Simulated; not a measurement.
# Cost against result

The pair of Cl⁻ (SMILES [Cl-], atom 1) and C3H3N (SMILES C=CC#N, atoms 2–8), both closed shells, in one local arrangement (a lower one may exist), relaxed at PBE0-D4/def2-TZVPD:

```xyz
8
angstrom
Cl -1.8449 -1.1290 -2.3209
C 0.8569 -0.3144 -0.3851
C -0.2055 0.1681 0.2542
C -0.1079 0.8653 1.4887
N -0.0502 1.4343 2.4921
H 1.8652 -0.2033 0.0007
H 0.6717 -0.8317 -1.3227
H -1.1854 0.0107 -0.2071
```

Interaction energies are counterpoise-corrected; the time is that of the whole pair.

Computed with an electronic-structure code (basis: as named in each row); correlated methods freeze the cores. B3LYP uses VWN-RPA correlation. Extrapolation: Hartree–Fock as exp(−7.88 √X), correlation as X^−2.97.

Times are rough, for one single point on 4 threads of a shared host (Intel Xeon 6975P-C).

The estimate by CCSD(T) at an estimated basis limit (MP2 extrapolated from triple and quadruple zeta, plus CCSD(T) − MP2 in triple zeta) is -70.1 kJ/mol.

| method | basis | time (s) | interaction energy (kJ/mol) | method less estimate |
| --- | --- | --- | --- | --- |
| HF | STO-3G | under 1 | -36.8 | 33.2 |
| SPW92 | def2-SVP | under 1 | -98.1 | -28.0 |
| B3LYP-D4 | 6-31G | under 1 | -73.9 | -3.9 |
| PBE-D4 | def2-SVP | under 1 | -84.5 | -14.5 |
| PBE-D4 | STO-3G | under 1 | -79.8 | -9.7 |
| PBE0-D4 | def2-SVP | under 1 | -81.8 | -11.8 |
| PBE-D4 | def2-TZVPPD | 1 | -74.4 | -4.3 |
| revPBE-D4 | def2-TZVPPD | 1 | -73.3 | -3.2 |
| BLYP-D4 | def2-TZVPPD | 1 | -70.9 | -0.9 |
| wB97M-V | def2-SVP | 1 | -75.9 | -5.9 |
| PBE0-D4 | def2-TZVPPD | 1 | -73.8 | -3.7 |
| B3LYP-D4 | def2-TZVPPD | 2 | -71.6 | -1.5 |
| HSE06-D4 | def2-TZVPPD | 2 | -73.7 | -3.6 |
| CCSD(T) | def2-SVP | 2 | -61.1 | 8.9 |
| r2SCAN-D4 | def2-TZVPPD | 2 | -73.3 | -3.3 |
| wB97X-V | def2-TZVPPD | 3 | -70.2 | -0.1 |
| B97M-V | def2-TZVPPD | 3 | -71.2 | -1.1 |
| wB97M-V | def2-TZVPPD | 4 | -70.5 | -0.4 |
| B2PLYP | def2-TZVPPD | 4 | -64.8 | 5.3 |
| MP2 | def2-QZVPPD | 12 | -69.6 | 0.5 |
| CCSD(T) | def2-TZVPPD | 33 | -66.1 | 4.0 |

No T1 diagnostic of these runs exceeds 0.014. The restricted Hartree–Fock reference is unstable towards an unrestricted one at one or more of these structures.
